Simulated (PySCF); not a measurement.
PySCF input file for Ge(F)(Br)2(NH2) (Br2FGeH2N), SMILES [Br][Ge]([F])([NH2])[Br], PBE/def2-TZVP. Geometry optimised at PBE-D3(BJ)/def2-SVP. Other conformers were not sampled.

```python
import numpy as np
from pyscf import gto, scf, dft, lo
from pyscf.data import radii
from pyscf.prop.polarizability import rks as pol

mol = gto.M(
    atom='''
    N     2.18100076   -0.37430964    0.54171642
    Ge    0.36976978   -0.19019420    0.44182766
    F    -0.28140497   -0.62585533    2.00212396
    Br   -0.11842816    2.01658192    0.02064731
    Br   -0.73063564   -1.57385243   -1.05590908
    H     2.48850247   -1.35089557    0.45055233
    H     2.66173733    0.19444349   -0.16600554
    ''',
    basis='def2-TZVP',
    charge=0,
    spin=0,
    max_memory=1600,
    verbose=4,
)
mf = dft.RKS(mol, xc='pbe').density_fit(auxbasis='def2-universal-jkfit')
mf.grids.level = 3
mf.conv_tol = 1e-10
mf.max_cycle = 100
mf.kernel()
mf.analyze()

# [left out here: the lines that compute and print the populations, bond orders and multipoles]
```

Log of the run:

```
[...]
MO #145 energy= 1.64340902530395   occ= 0
MO #146 energy= 1.73823851495847   occ= 0
MO #147 energy= 1.75193167929096   occ= 0
MO #148 energy= 1.76704039146559   occ= 0
MO #149 energy= 1.79926814489156   occ= 0
MO #150 energy= 1.8484229099668    occ= 0
MO #151 energy= 1.86713799818866   occ= 0
MO #152 energy= 1.90112523815582   occ= 0
MO #153 energy= 1.93169421138667   occ= 0
MO #154 energy= 1.95992154622243   occ= 0
MO #155 energy= 1.98620707872402   occ= 0
MO #156 energy= 2.04082447796866   occ= 0
MO #157 energy= 2.18673350132529   occ= 0
MO #158 energy= 2.21659489936882   occ= 0
MO #159 energy= 2.27836363615369   occ= 0
MO #160 energy= 2.28688635217692   occ= 0
MO #161 energy= 2.31578456150953   occ= 0
MO #162 energy= 2.40496617663988   occ= 0
MO #163 energy= 2.42794860119136   occ= 0
MO #164 energy= 2.44617958031701   occ= 0
MO #165 energy= 2.55191912299788   occ= 0
MO #166 energy= 2.63857703387823   occ= 0
MO #167 energy= 2.66667397655683   occ= 0
MO #168 energy= 2.71600811647585   occ= 0
MO #169 energy= 2.76552815105056   occ= 0
MO #170 energy= 2.78236312636894   occ= 0
MO #171 energy= 2.97286083430284   occ= 0
MO #172 energy= 3.13567373786015   occ= 0
MO #173 energy= 3.24953655886065   occ= 0
MO #174 energy= 3.26848043051268   occ= 0
MO #175 energy= 3.33529344882308   occ= 0
MO #176 energy= 3.82233506667717   occ= 0
MO #177 energy= 3.86637935143699   occ= 0
MO #178 energy= 3.88182545648781   occ= 0
MO #179 energy= 3.88399416758299   occ= 0
MO #180 energy= 3.88685339408906   occ= 0
MO #181 energy= 3.8886316170287    occ= 0
MO #182 energy= 3.9098702834915    occ= 0
MO #183 energy= 3.9715079482451    occ= 0
MO #184 energy= 3.98042628752596   occ= 0
MO #185 energy= 3.99664880106782   occ= 0
MO #186 energy= 4.00648459781055   occ= 0
MO #187 energy= 4.01332849617847   occ= 0
MO #188 energy= 4.02320613954005   occ= 0
MO #189 energy= 4.14580470700164   occ= 0
MO #190 energy= 4.17622684331461   occ= 0
MO #191 energy= 4.24954597794331   occ= 0
MO #192 energy= 4.5235660792401    occ= 0
MO #193 energy= 4.55312429067303   occ= 0
MO #194 energy= 4.59299364567123   occ= 0
MO #195 energy= 4.62835951950151   occ= 0
MO #196 energy= 4.69721509949699   occ= 0
MO #197 energy= 4.77933724763631   occ= 0
MO #198 energy= 4.81682935495599   occ= 0
MO #199 energy= 4.9417569735514    occ= 0
MO #200 energy= 5.15729780522187   occ= 0
MO #201 energy= 5.45302943759282   occ= 0
MO #202 energy= 5.85395341938553   occ= 0
MO #203 energy= 6.73795333018754   occ= 0
MO #204 energy= 6.73924340302255   occ= 0
MO #205 energy= 6.74032718406678   occ= 0
MO #206 energy= 6.74553497497633   occ= 0
MO #207 energy= 6.78263873645225   occ= 0
MO #208 energy= 6.79250996808842   occ= 0
MO #209 energy= 6.82049433919222   occ= 0
MO #210 energy= 7.32803331056401   occ= 0
MO #211 energy= 7.34828179037523   occ= 0
MO #212 energy= 8.15293651802188   occ= 0
MO #213 energy= 8.15512199227121   occ= 0
MO #214 energy= 8.36646752151241   occ= 0
MO #215 energy= 8.39577655262024   occ= 0
MO #216 energy= 8.70142921851276   occ= 0
MO #217 energy= 31.3691784065654   occ= 0
MO #218 energy= 56.50158130144     occ= 0
 ** Mulliken pop on meta-lowdin orthogonal AOs  **
 ** Mulliken pop  **
pop of  0 N 1s            1.99989
pop of  0 N 2s            1.40601
pop of  0 N 3s            0.00310
pop of  0 N 4s            0.00171
pop of  0 N 5s            0.00012
pop of  0 N 2px           1.30241
pop of  0 N 2py           1.28403
pop of  0 N 2pz           1.61526
pop of  0 N 3px           0.00438
pop of  0 N 3py           0.00361
pop of  0 N 3pz           0.01436
pop of  0 N 4px           0.00083
pop of  0 N 4py           0.00066
pop of  0 N 4pz           0.00088
pop of  0 N 3dxy          0.00027
pop of  0 N 3dyz          0.00228
pop of  0 N 3dz^2         0.00307
pop of  0 N 3dxz          0.00182
pop of  0 N 3dx2-y2       0.00165
pop of  0 N 4dxy          0.00023
pop of  0 N 4dyz          0.00012
pop of  0 N 4dz^2         0.00027
pop of  0 N 4dxz          0.00016
pop of  0 N 4dx2-y2       0.00010
pop of  0 N 4f-3          0.00013
pop of  0 N 4f-2          0.00015
pop of  0 N 4f-1          0.00041
pop of  0 N 4f+0          0.00017
pop of  0 N 4f+1          0.00021
pop of  0 N 4f+2          0.00004
pop of  0 N 4f+3          0.00039
pop of  1 Ge 1s           1.99998
pop of  1 Ge 2s           1.99965
pop of  1 Ge 3s           1.99890
pop of  1 Ge 4s           1.06440
pop of  1 Ge 5s           0.00894
pop of  1 Ge 6s           0.00112
pop of  1 Ge 2px          1.99995
pop of  1 Ge 2py          1.99995
pop of  1 Ge 2pz          1.99995
pop of  1 Ge 3px          1.99977
pop of  1 Ge 3py          1.99977
pop of  1 Ge 3pz          1.99977
pop of  1 Ge 4px          0.61946
pop of  1 Ge 4py          0.60568
pop of  1 Ge 4pz          0.56092
pop of  1 Ge 5px          0.01114
pop of  1 Ge 5py          0.01406
pop of  1 Ge 5pz          0.01419
pop of  1 Ge 6px          0.00021
pop of  1 Ge 6py          0.00044
pop of  1 Ge 6pz          0.00025
pop of  1 Ge 3dxy         1.99914
pop of  1 Ge 3dyz         1.99926
pop of  1 Ge 3dz^2        1.99912
pop of  1 Ge 3dxz         1.99929
pop of  1 Ge 3dx2-y2      1.99891
pop of  1 Ge 4dxy         0.00486
pop of  1 Ge 4dyz         0.00707
pop of  1 Ge 4dz^2        0.00657
pop of  1 Ge 4dxz         0.00909
pop of  1 Ge 4dx2-y2      0.00620
pop of  1 Ge 5dxy         0.00243
pop of  1 Ge 5dyz         0.00369
pop of  1 Ge 5dz^2        0.00279
pop of  1 Ge 5dxz         0.00454
pop of  1 Ge 5dx2-y2      0.00186
pop of  1 Ge 6dxy         0.00078
pop of  1 Ge 6dyz         0.00060
pop of  1 Ge 6dz^2        0.00059
pop of  1 Ge 6dxz         0.00077
pop of  1 Ge 6dx2-y2      0.00049
pop of  1 Ge 4f-3         0.00104
pop of  1 Ge 4f-2         0.00066
pop of  1 Ge 4f-1         0.00137
pop of  1 Ge 4f+0         0.00178
pop of  1 Ge 4f+1         0.00086
pop of  1 Ge 4f+2         0.00172
pop of  1 Ge 4f+3         0.00103
pop of  2 F 1s            1.99995
pop of  2 F 2s            1.88294
pop of  2 F 3s            0.00298
pop of  2 F 4s            0.00047
pop of  2 F 5s            0.00004
pop of  2 F 2px           1.90737
pop of  2 F 2py           1.91199
pop of  2 F 2pz           1.74337
pop of  2 F 3px           0.00195
pop of  2 F 3py           0.00208
pop of  2 F 3pz           0.00088
pop of  2 F 4px           0.00019
pop of  2 F 4py           0.00013
pop of  2 F 4pz           0.00044
pop of  2 F 3dxy          0.00029
pop of  2 F 3dyz          0.00129
pop of  2 F 3dz^2         0.00201
pop of  2 F 3dxz          0.00163
pop of  2 F 3dx2-y2       0.00027
pop of  2 F 4dxy          0.00005
pop of  2 F 4dyz          0.00020
pop of  2 F 4dz^2         0.00034
pop of  2 F 4dxz          0.00028
pop of  2 F 4dx2-y2       0.00005
pop of  2 F 4f-3          0.00000
pop of  2 F 4f-2          0.00002
pop of  2 F 4f-1          0.00004
pop of  2 F 4f+0          0.00005
pop of  2 F 4f+1          0.00006
pop of  2 F 4f+2          0.00002
pop of  2 F 4f+3          0.00000
pop of  3 Br 1s           1.99997
pop of  3 Br 2s           1.99923
pop of  3 Br 3s           1.99866
pop of  3 Br 4s           1.92239
pop of  3 Br 5s           0.00173
pop of  3 Br 6s           0.00186
pop of  3 Br 2px          1.99998
pop of  3 Br 2py          1.99998
pop of  3 Br 2pz          1.99998
pop of  3 Br 3px          1.99974
pop of  3 Br 3py          1.99963
pop of  3 Br 3pz          1.99974
pop of  3 Br 4px          1.91217
pop of  3 Br 4py          1.43738
pop of  3 Br 4pz          1.90948
pop of  3 Br 5px          0.00128
pop of  3 Br 5py          0.00278
pop of  3 Br 5pz          0.00120
pop of  3 Br 6px          0.00025
pop of  3 Br 6py          0.00044
pop of  3 Br 6pz          0.00027
pop of  3 Br 3dxy         1.99987
pop of  3 Br 3dyz         1.99987
pop of  3 Br 3dz^2        1.99988
pop of  3 Br 3dxz         1.99989
pop of  3 Br 3dx2-y2      1.99986
pop of  3 Br 4dxy         0.00337
pop of  3 Br 4dyz         0.00335
pop of  3 Br 4dz^2        0.00222
pop of  3 Br 4dxz         0.00051
pop of  3 Br 4dx2-y2      0.00573
pop of  3 Br 5dxy         0.00039
pop of  3 Br 5dyz         0.00045
pop of  3 Br 5dz^2        0.00021
pop of  3 Br 5dxz         0.00012
pop of  3 Br 5dx2-y2      0.00035
pop of  3 Br 6dxy         0.00002
pop of  3 Br 6dyz         0.00003
pop of  3 Br 6dz^2        0.00002
pop of  3 Br 6dxz         0.00001
pop of  3 Br 6dx2-y2      0.00003
pop of  3 Br 4f-3         0.00048
pop of  3 Br 4f-2         0.00010
pop of  3 Br 4f-1         0.00034
pop of  3 Br 4f+0         0.00019
pop of  3 Br 4f+1         0.00004
pop of  3 Br 4f+2         0.00028
pop of  3 Br 4f+3         0.00044
pop of  4 Br 1s           1.99997
pop of  4 Br 2s           1.99923
pop of  4 Br 3s           1.99869
pop of  4 Br 4s           1.92726
pop of  4 Br 5s           0.00192
pop of  4 Br 6s           0.00187
pop of  4 Br 2px          1.99998
pop of  4 Br 2py          1.99998
pop of  4 Br 2pz          1.99998
pop of  4 Br 3px          1.99972
pop of  4 Br 3py          1.99970
pop of  4 Br 3pz          1.99970
pop of  4 Br 4px          1.82177
pop of  4 Br 4py          1.73839
pop of  4 Br 4pz          1.71306
pop of  4 Br 5px          0.00141
pop of  4 Br 5py          0.00205
pop of  4 Br 5pz          0.00163
pop of  4 Br 6px          0.00036
pop of  4 Br 6py          0.00035
pop of  4 Br 6pz          0.00042
pop of  4 Br 3dxy         1.99988
pop of  4 Br 3dyz         1.99987
pop of  4 Br 3dz^2        1.99987
pop of  4 Br 3dxz         1.99988
pop of  4 Br 3dx2-y2      1.99988
pop of  4 Br 4dxy         0.00286
pop of  4 Br 4dyz         0.00433
pop of  4 Br 4dz^2        0.00218
pop of  4 Br 4dxz         0.00337
pop of  4 Br 4dx2-y2      0.00209
pop of  4 Br 5dxy         0.00025
pop of  4 Br 5dyz         0.00027
pop of  4 Br 5dz^2        0.00034
pop of  4 Br 5dxz         0.00030
pop of  4 Br 5dx2-y2      0.00041
pop of  4 Br 6dxy         0.00002
pop of  4 Br 6dyz         0.00003
pop of  4 Br 6dz^2        0.00002
pop of  4 Br 6dxz         0.00002
pop of  4 Br 6dx2-y2      0.00002
pop of  4 Br 4f-3         0.00014
pop of  4 Br 4f-2         0.00048
pop of  4 Br 4f-1         0.00031
pop of  4 Br 4f+0         0.00020
pop of  4 Br 4f+1         0.00023
pop of  4 Br 4f+2         0.00027
pop of  4 Br 4f+3         0.00017
pop of  5 H 1s            0.74107
pop of  5 H 2s            0.00553
pop of  5 H 3s            0.00386
pop of  5 H 2px           0.00054
pop of  5 H 2py           0.00067
pop of  5 H 2pz           0.00132
pop of  6 H 1s            0.73872
pop of  6 H 2s            0.00538
pop of  6 H 3s            0.00387
pop of  6 H 2px           0.00067
pop of  6 H 2py           0.00056
pop of  6 H 2pz           0.00139
 [note: PySCF takes these on meta-Lowdin orbitals]
 ** Mulliken atomic charges  **
charge of    0N =     -0.64871
charge of    1Ge =      1.04500
charge of    2F =     -0.46137
charge of    3Br =     -0.20619
charge of    4Br =     -0.22515
charge of    5H =      0.24701
charge of    6H =      0.24942
Dipole moment(X, Y, Z, Debye):  2.20465, -0.31771, -1.65918
Mulliken charges [-0.5321  0.8356 -0.3145 -0.2359 -0.2477  0.2458  0.2489] spin [0. 0. 0. 0. 0. 0. 0.]
lowdin charges [-0.3138 -0.1713 -0.1053  0.142   0.1135  0.1672  0.1678] spin [0. 0. 0. 0. 0. 0. 0.]
meta_lowdin charges [-0.6487  1.045  -0.4614 -0.2062 -0.2252  0.247   0.2494] spin [0. 0. 0. 0. 0. 0. 0.]
IAO charges [-0.7631  1.0919 -0.4802 -0.1951 -0.2147  0.2794  0.2818] spin [0. 0. 0. 0. 0. 0. 0.]
bond order N1-Ge2: Mayer 1.098, Wiberg (Lowdin) 1.443
bond order Ge2-F3: Mayer 1.024, Wiberg (Lowdin) 1.487
bond order Ge2-Br4: Mayer 1.028, Wiberg (Lowdin) 1.657
bond order Ge2-Br5: Mayer 1.002, Wiberg (Lowdin) 1.626
bond order N1-H6: Mayer 0.904, Wiberg (Lowdin) 0.952
bond order N1-H7: Mayer 0.902, Wiberg (Lowdin) 0.950
dipole / D [ 2.2046 -0.3177 -1.6592] traceless quadrupole (Buckingham) / D A [[ 6.2311 -3.8618 -2.2145]
 [-3.8618  1.9039  0.1411]
 [-2.2145  0.1411 -8.135 ]]
ESP charges [-0.6258  0.1974 -0.1394 -0.0177 -0.0687  0.3483  0.3058]
Isotropic polarizability 77.8907806774
Polarizability anisotropy 22.2675487714
 [note: both in bohr^3. PySCF takes this anisotropy from the diagonal elements alone; the off-diagonal ones are not small in this frame (xy 2.61, xz 8.95, yz 6.74), so the true, rotation-invariant anisotropy is larger]
```

The calculation finished and met its thresholds.
